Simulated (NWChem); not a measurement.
# BH₅S; SMILES of its parts B.S

```xyz
7

B     -0.0002    -1.4593     0.0077
H      1.0143    -1.6735     0.6209
H     -1.0188    -1.6731     0.6143
H      0.0035    -1.7377    -1.1607
S      0.0000     0.6126     0.0598
H      0.9840     0.9580    -0.7993
H     -0.9783     0.9583    -0.8057
```
Atoms are numbered in this order, from 1.

Level: B3LYP/6-31G* (spherical d) (NWChem), optimised geometry, unscaled harmonic frequencies. 

Task: List the harmonic frequencies with IR intensities, and the thermochemistry.

Result: 
```
frequency (cm⁻¹)  IR intensity (km/mol)
----------------  ---------------------
230                                 9.8
327                                16.3
471                                 2.4
533                                 0.2
871                                 3.9
937                                 1.5
1125                              190.6
1179                               10.4
1182                                4.7
1261                                3.7
2521                               45.2
2599                              127.4
2623                              143.7
2675                               10.1
2691                                9.7
```

| Item | Value |
|---|---|
| zero-point energy | 30.3 kcal/mol |
| thermal correction to the enthalpy at 298.15 K (with zero-point energy) | 33.7 kcal/mol |
| heat capacity Cv | 13.7 cal/(mol K) |
| entropy at 298.15 K and 1 atm (symmetry number 1) | 63.8 cal/(mol K) |
| dipole moment | 3.89 D |

Rigid rotor and harmonic oscillator.
